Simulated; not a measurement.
Re+, configuration [Xe] 4f14 5d4.75 6s1 5f0.25 (fractional occupations, a model configuration).

All-electron calculation, Dirac Kohn-Sham, XLYP, spin-unpolarised, spherical densities, point nucleus; open shells fill j = l - 1/2 first. Program: a radial shooting solver on a logarithmic mesh with Libxc functionals.

Energy parts (hartree):
part                       energy
total                 -16719.3395
kinetic                18913.5766
electron-nucleus      -41805.9961
Hartree                 6507.6869
exchange-correlation    -334.6069

Orbitals (lengths in bohr, moments of r in powers of bohr):
orbital,occ.,eigenvalue (hartree),<r^2>,<r>
1s1/2,2,-2630.677,0.0004477,0.01803
2s1/2,2,-456.0628,0.006815,0.07557
2p1/2,2,-436.3609,0.004858,0.06246
2p3/2,4,-383.4254,0.006056,0.07053
3s1/2,2,-105.8340,0.04446,0.1969
3p1/2,2,-97.05076,0.04075,0.1869
3p3/2,4,-85.55551,0.04730,0.2019
3d3/2,4,-70.82304,0.03659,0.1765
3d5/2,6,-68.32815,0.03838,0.1811
4s1/2,2,-22.34767,0.2192,0.4404
4p1/2,2,-18.68558,0.2256,0.4450
4p3/2,4,-16.00248,0.2605,0.4784
4d3/2,4,-9.99601,0.2822,0.4934
4d5/2,6,-9.50044,0.2953,0.5048
4f5/2,6,-1.94129,0.4131,0.5763
4f7/2,8,-1.84899,0.4265,0.5852
5s1/2,2,-3.46956,1.207,1.036
5p1/2,2,-2.36312,1.464,1.137
5p3/2,4,-1.95886,1.741,1.239
5d3/2,4,-0.55059,3.841,1.799
5d5/2,0.75,-0.51599,4.139,1.866
5f5/2,0.25,-0.06198,135.4,10.93
5f7/2,0,-0.06197,135.5,10.93
6s1/2,1,-0.51307,9.067,2.835
6p1/2,0,-0.32130,14.20,3.536
6p3/2,0,-0.28779,16.82,3.851
6d3/2,0,-0.11755,54.15,6.891
6d5/2,0,-0.11539,56.42,7.036
7s1/2,0,-0.15634,53.44,6.904

The highest occupied level is 5f5/2 at -1.687 eV. The configuration is held as typed, so some empty levels lie below it. Summed over all electrons, <r^2> = 85.21 bohr^2, which gives a Langevin (diamagnetic) susceptibility term of -67.5 x 10^-6 cm^3/mol.

Cost: the run behind this needed 0.34 s on one thread (processor not recorded).
